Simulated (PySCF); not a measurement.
**Telling isomers of C₇H₁₅P apart by NMR**

- coordinates at the GFN2-xTB level
- NMR shieldings at PBE0/pcSseg-1/GIAO
- code: PySCF 2.14.0 with density-fitted response routines
- gas phase, fast rotation and ring inversion assumed for equivalent nuclei, one conformer, non-relativistic Hamiltonian

Chemical shifts δ = σref − σ; TMS for 1H (σref 31.72) and 13C (σref 186.93), all at this level. Splittings of carbon signals by F and P are missing where no couplings were computed. Where no couplings were computed, multiplicities follow the n + 1 count of equivalent neighbours, and m marks all less simple cases (inequivalent or close neighbours, rings, F or P nearby). Shifts are as computed. Against solution values, carbons near 30 ppm lie about +3 ppm off and those near 130 ppm about +5 ppm. Of 1211 compounds with measured shifts, 218 miss one by over three times the rms of a fit or turn the order of signals round; such compounds aren't used in these exercises.

(1) Tabulate the signals of `CCP(CC)C1CC1`, `C=P(C)(C)C1CCC1` and their relative energies.

(2) What is the quickest way to tell CCP(CC)C1CC1 from C=P(C)(C)C1CCC1?

Answers

(1) 
```json
{"SMILES": "CCP(CC)C1CC1", "carbon types": "1×CH 4×CH2 2×CH3", "δC": "31.4, 14.7, 13.4, 4.1", "δH": "1.50 (m, 4H), 1.30 (m, 6H), 0.68 (m, 2H), 0.28 (m, 2H), 0.10 (m, 1H)", "E rel. (kcal/mol)": "0.0"}
{"SMILES": "C=P(C)(C)C1CCC1", "carbon types": "1×CH 4×CH2 2×CH3", "δC": "38.5, 21.3, 19.7, 15.3, -10.5", "δH": "2.23 (m, 2H), 2.15 (m, 1H), 2.06 (m, 1H), 1.93 (m, 1H), 1.70 (m, 2H), 1.18 (m, 6H), -0.09 (m, 2H)", "E rel. (kcal/mol)": "32.2"}
```

Energies are electronic energies at PBE0/pcSseg-1 on these geometries, without zero-point or thermal terms, each for the one conformer computed, which needn't be the lowest.

(2) Count the carbon signals: 4 against 5. The first has a three-membered-ring carbon (CH) at 14.7 ppm, the second an sp3 CH bonded to P at 38.5 ppm. Their most deshielded carbons lie at 31.4 and 38.5 ppm. In the proton spectra the most deshielded non-exchanging signals are 1.50 (m, 4H) and 2.23 (m, 2H).

Timing: of two timed runs behind this (PBE0/pcSseg-1 NMR shielding; inputs of 23 atoms), the shorter took 38 s of wall time and the longer 43 s, on one thread of Arm Neoverse V1 or Intel Xeon 6975P-C. The hosts were shared, so the times are rough.
